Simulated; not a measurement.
Reactions of `[AlH2][CH2][GaH2]`.

Computed with an electronic-structure code on PBE0-D4/def2-TZVP structures; ΔE is electronic, products minus reactants. CCSD(T)/CBS adds triple-zeta CCSD(T) − MP2 to the extrapolated MP2 energy (def2 sets, frozen cores). This one scheme is used for every species. Double bonds are as drawn, so ΔE can hold a change between cis and trans. Functionals use def2-TZVPP. For Br, Ga outer-core shells are correlated without core-valence functions, which leaves a few kJ/mol of doubt a bond. Scalar relativity is left out up to krypton. Each species was taken in one conformer, which may not be the lowest. Close contacts that the SMILES don't draw, and that count in the energies: S···Al 2.57 Å in `C=[C]([AlH2])[SiH2]S`; Al···F 2.08 Å in `C=C(F)[SiH2][O][AlH2]`; Ga···N 2.16 Å in `CC(N)(N)[CH2][GaH2]`.

| reaction | r2SCAN-D4 (kJ/mol) |
| --- | --- |
| `[AlH2][CH2][GaH2]` + `C=C[SiH2]S` → `C=[C]([AlH2])[SiH2]S` + `[CH3][GaH2]` | -15 |
| `[AlH2][CH2][GaH2]` + `OCC(F)(F)F` → `FC(F)(F)C[O][GaH2]` + `[CH3][AlH2]` | -63 |
| `[AlH2][CH2][GaH2]` + `N[SiH2]F` → `F[SiH2][NH][AlH2]` + `[CH3][GaH2]` | -82 |
| `[AlH2][CH2][GaH2]` + `CO/C=C(\O)Cl` → `O/C(Cl)=[CH]/[GaH2]` + `CO[CH2][AlH2]` | 20 |
| `[AlH2][CH2][GaH2]` + `C=C(F)[SiH2]O` → `C=C(F)[SiH2][O][AlH2]` + `[CH3][GaH2]` | -162 |
| `[AlH2][CH2][GaH2]` + `CNC` → `CN(C)[CH2][AlH2]` + `[GaH3]` | 94 |
| `[AlH2][CH2][GaH2]` + `[OH][AlH2]` → `[AlH2][O][GaH2]` + `[CH3][AlH2]` | -70 |
| `[AlH2][CH2][GaH2]` + HBr → `[GaH2][Br]` + `[CH3][AlH2]` | -130 |
| `[AlH2][CH2][GaH2]` + `CC(N)N` → `CC(N)(N)[CH2][GaH2]` + `[AlH3]` | 6 |
| `[AlH2][CH2][GaH2]` + `O[Si](O)(O)S` → `[OH][GaH][CH2][AlH2]` + `O[SiH](O)S` | 49 |

(1) Give the CCSD(T)/CBS values in the same order. (Best estimate.)

Largest T1 diagnostic: 0.015, for `[AlH2][O][GaH2]`.

Answers

(1) The calculation gave: -7, -58, -82, 19, -162, 97, -64, -123, 1, 45 kJ/mol.

Wall times of runs on species here (2 to 17 atoms): PBE0-D4/def2-TZVPP single point (27 runs), 0.35 to 5 s each on 2 to 4 threads, plus one NVIDIA H100 GPU for one of the runs; PBE0-D4/def2-TZVP vibrational analysis (22 runs), 3.5 s to 5.3 min each on 2 to 4 threads. They ran on various AMD EPYC, Arm Neoverse and Intel Xeon processors (where recorded). Some hosts and some GPUs were shared with other jobs. The program was a development build.
